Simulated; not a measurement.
Es LXX, configuration [Ar] 3d10 4s2. Calculated with a radial shooting solver on a logarithmic mesh with Libxc functionals: Dirac Kohn-Sham, PBE, spin-unpolarised, spherical densities, finite nucleus; Fermi nuclear charge, rms radius 5.85 fm (estimated from 0.836 A^(1/3) + 0.57 fm).

Radial electron density D(r) = 4 pi r^2 rho(r):

| r (bohr) | D(r) (e/bohr) |
|---|---|
| 0.000509 | 14.60 |
| 0.0006419 | 19.81 |
| 0.0008095 | 26.62 |
| 0.001029 | 35.71 |
| 0.001298 | 46.85 |
| 0.001637 | 60.54 |
| 0.002064 | 76.80 |
| 0.002603 | 95.23 |
| 0.003309 | 115.5 |
| 0.004173 | 134.3 |
| 0.005263 | 149.6 |
| 0.006637 | 158.6 |
| 0.00837 | 159.0 |
| 0.01064 | 151.0 |
| 0.01342 | 140.4 |
| 0.01692 | 135.7 |
| 0.02134 | 144.9 |
| 0.02713 | 167.7 |
| 0.03421 | 186.9 |
| 0.04315 | 184.1 |
| 0.05441 | 159.7 |
| 0.06862 | 142.0 |
| 0.08724 | 153.8 |
| 0.11 | 166.3 |
| 0.1387 | 136.2 |
| 0.175 | 76.65 |
| 0.2207 | 33.80 |
| 0.2805 | 14.43 |
| 0.3538 | 4.783 |
| 0.4461 | 0.7540 |
| 0.5626 | 0.04212 |
| 0.7096 | 0.0006463 |

D(r) has 3 maxima, at r = 0.00754, 0.0377, 0.107 bohr, and minima at 0.0165, 0.0703 bohr, inside which lie 2.13, 10.94 electrons.

The run behind this took 0.08 s of wall time on one thread (processor not recorded).
